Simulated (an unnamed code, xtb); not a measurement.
Final energies of [Cl3Ge]+, multiplicity 1 in kcal/mol relative to the start "bond Ge2-Cl3 stretched by 1.4 A", each level at its own relaxed geometry (xtb for GFN2-xTB, else the unnamed code in def2-TZVP; the unnamed code runs restricted). A star marks a level that ends at another structure (bonds, symmetry or shape) than PBE0. A few starts can't show that the lowest structure is among them.

The structure taken as zero, at PBE0/def2-TZVP:

```xyz
4

Cl    -1.4816    -1.4099     0.0191
Ge     0.0000     0.0000     0.0000
Cl    -0.4803     1.9879    -0.0288
Cl     1.9620    -0.5780     0.0097
```
Charge +1, spin multiplicity 1.

```
start                                                                       ends at PBE0 as  GFN2-xTB   PBE  PBE0
----------------------------------  -------------------------------------------------------  --------  ----  ----
positions of Cl1 and Ge2 exchanged  lost Ge–Cl; formed Cl–Cl (bonds: 1 Cl–Cl, 2 Cl–Ge) (Cs)     28.2*  42.5  48.7
bond Ge2-Cl3 stretched by 1.4 A                                            same bonds (D3h)       0.0   0.0   0.0
```

* positions of Cl1 and Ge2 exchanged, GFN2-xTB: lost Ge–Cl; formed Cl–Cl (bonds: 1 Cl–Cl, 2 Cl–Ge) (Cs); against PBE0: Cl–Ge 2.05/2.57 against 2.10/2.59 Å; Cl–Cl 2.02 against 1.98 Å; sorted bond angles differing by up to 21°.
